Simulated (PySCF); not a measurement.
F4Si, singlet, at a GFN2-xTB geometry. Base run: DF-HF/aug-cc-pVDZ (PySCF).

PySCF was given this input:
```python
from pyscf import gto, scf
import numpy

mol = gto.M(
    atom='''
Si    0.00000000   -0.00000000    0.00000000
F     0.88552320    0.90402113    0.92229500
F    -0.91389002   -0.91243756    0.88560507
F    -0.89400971    0.90408216   -0.91401078
F     0.92237653   -0.89566573   -0.89388928
''',
    basis='aug-cc-pvdz',
    verbose=4,
)
print('smallest overlap eigenvalue', numpy.linalg.eigvalsh(mol.intor('int1e_ovlp'))[0])

mf = scf.RHF(mol)
mf = mf.density_fit(auxbasis='def2-universal-jkfit')
mf.kernel()
```

Variants of this job, named by their change:

| change | ΔE vs base (mEh) | basis functions | orbitals kept | SCF cycles | outcome |
|---|---|---|---|---|---|
| base | 0.000 | 119 | 119 | 8 | converged |
| remove_linear_dep_ threshold = 1e-4 | 0.000 | 119 | 119 | 8 | converged |
| remove_linear_dep_ threshold = 1e-5 | 0.000 | 119 | 119 | 8 | converged |
| cart = on | -3.424 | 129 | 129 | 8 | converged |
| remove_linear_dep_ threshold = 1e-8 | 0.000 | 119 | 119 | 8 | converged |
| remove_linear_dep_ threshold = 1e-2 | - | 119 | - | 50 | not converged |
| remove_linear_dep_ threshold = 1e-6 | 0.000 | 119 | 119 | 8 | converged |
| uncontracted = on (with basis='unc-aug-cc-pvdz') | -4.744 | 190 | 190 | 8 | converged |
| remove_linear_dep_ threshold = 1e-3 | - | 119 | - | 50 | not converged |
